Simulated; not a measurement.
Start from `C[N](C)[Ga]([OH])[F]` and change one element to get `C[N](C)[In]([OH])[F]`.

PBE0-D4/def2-TZVP geometries, multiplicity 1. Each molecule was computed in one conformer, which needn't be the lowest.

Elements past krypton have def2 core potentials. Scalar relativity is left out up to krypton.

```tsv
property	`C[N](C)[Ga]([OH])[F]`
LUMO energy (PBE0/def2-TZVPP) / eV	-0.66
HOMO–LUMO gap (PBE0/def2-TZVPP) / eV	5.97
LUMO energy (PBE/def2-TZVPP) / eV	-1.62
HOMO–LUMO gap (PBE/def2-TZVPP) / eV	3.71
HOMO energy (B3LYP/def2-TZVPP) / eV	-6.44
HOMO energy (PBE0/def2-TZVPP) / eV	-6.63
```

Task: Give the same properties after the change, and the shifts. (Best estimate.)

Result: the program gave:
```tsv
property	`C[N](C)[In]([OH])[F]`	shift
LUMO energy (PBE0/def2-TZVPP) / eV	-1.71	-1.05
HOMO–LUMO gap (PBE0/def2-TZVPP) / eV	4.82	-1.15
LUMO energy (PBE/def2-TZVPP) / eV	-2.63	-1.01
HOMO–LUMO gap (PBE/def2-TZVPP) / eV	2.63	-1.08
HOMO energy (B3LYP/def2-TZVPP) / eV	-6.36	0.08
HOMO energy (PBE0/def2-TZVPP) / eV	-6.53	0.10
```

With PBE0 the HOMO rises by 0.10 eV and the LUMO falls by 1.05 eV, so the gap narrows by about 1.15 eV. PBE moves the HOMO by 0.07 eV and ωB97M-V by 0.10 eV.

B3LYP here is the variant with VWN-RPA as its local correlation; programs differ in this.

Positive LUMOs are unbound, so they and the gaps depend on the basis.

Wall times of runs on species here (13 atoms): PBE0-D4/def2-TZVPP single point (2 runs), 2.2 to 6 s each; wB97M-V/def2-TZVPP single point (2 runs), 6.5 to 8.5 s each; PBE0-D4/def2-TZVP relaxation (2 runs), 27 to 44 s each. They ran on one NVIDIA H100 GPU, with 2 threads of AMD EPYC 7R13. The hosts and some GPUs were shared with other jobs. The program was a development build.
